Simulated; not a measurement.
`CO[SiH](F)SC` + `CS[SiH3]` → `CO[SiH](F)[SiH3]` + `CSSC`  (formal exchange of groups at the Si–S bond)

Computed with an electronic-structure code on PBE0-D4/def2-TZVP structures; ΔE is electronic, products minus reactants. CCSD(T)/CBS adds triple-zeta CCSD(T) − MP2 to the extrapolated MP2 energy (def2 sets, frozen cores). DFT in def2-TZVPP. B3LYP here is the variant with VWN-RPA as its local correlation; programs differ in this. One conformer a species, not always the lowest.

```csv
level,ΔE (kJ/mol),difference from CCSD(T)/CBS
PBE-D4,123.1,-20.8
B3LYP-D4,134.4,-9.5
ωB97X-V,140.0,-3.9
B2PLYP,140.0,-3.9
B3LYP,130.8,-13.1
MP2/def2-TZVPP,154.7,10.8
SCS-MP2/def2-TZVPP,150.6,6.7
CCSD/def2-TZVPP,146.5,2.6
CCSD(T)/def2-TZVPP,145.0,1.1
MP2/CBS(def2),153.6,9.7
CCSD(T)/CBS,143.9,0
```

Largest T1 diagnostic among the species: 0.012.

The D4 term adds +3.6 kJ/mol with B3LYP and +1.8 kJ/mol with PBE0; it sums over pairs of atoms, weighted by their polarisabilities, and B3LYP, whose exchange is more repulsive, gets the larger term. From PBE to PBE0 (25 % exact exchange), in def2-TZVPP and without D4, ΔE moves by +11.2 kJ/mol.

CCSD(T)/CBS has its own doubt, a few kJ/mol and more with outer-core shells, so smaller differences from it don't rank the levels.

Wall times of runs on species here (9 to 13 atoms): PBE-D4/def2-TZVPP single point (4 runs), 1.1 to 8 s each on 2 to 4 threads, plus one NVIDIA H100 GPU for one of the runs; PBE0-D4/def2-TZVP vibrational analysis (3 runs), 39 s to 9.3 min each on 2 to 4 threads. They ran on various AMD EPYC and Arm Neoverse processors (where recorded). Some hosts and some GPUs were shared, and the program was a development build.
